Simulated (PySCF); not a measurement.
15N chemical shifts

PySCF calculation with GFN2-xTB geometry and GIAO PBE0/pcSseg-1 shieldings; single conformer, in vacuum, non-relativistic Hamiltonian, equivalent nuclei averaged.

Shieldings were converted by a linear fit to measured shifts: 15N: δ = -148.07 − 0.921σ (rms 6.3 ppm, 71 shifts vs CH3NO2, solution or neat liquid). Occasional misses reach two or three times the rms, and more in compound classes unlike the fitted ones.

(1) Give the 15N shifts of `C#Cc1pcc(C#N)c(C)p1`, `[H]/N=C(\CC#C[SiH3])C(Cl)(Cl)Cl`.

(2) Order these by 15N shift, lowest first.
A. CC(=O)C(CN)CN
B. CN(C)C(=O)N(C)C
C. C#CP(C=C)c1cccnc1
D. C=Cc1ccc(C#N)c(C)p1

Results:

(1) 
| compound | environment | δ (ppm) |
| --- | --- | --- |
| C#Cc1pcc(C#N)c(C)p1 | nitrile nitrogen | -91.9 |
| [H]/N=C(\CC#C[SiH3])C(Cl)(Cl)Cl | imine nitrogen | -54.7 |

(2) A (-352.9 ppm, amine nitrogen), B (-316.3 ppm, amide-type nitrogen), D (-93.9 ppm, nitrile nitrogen), C (-66.1 ppm, pyridine-type ring nitrogen).

Cost: 6 timed runs behind this (PBE0/pcSseg-1 NMR shielding; inputs of 16 to 20 atoms) needed 24 to 59 s of wall time each (median 47 s), on one thread of Arm Neoverse V1 or Arm Neoverse V2 (where recorded). Some hosts were shared with other jobs.
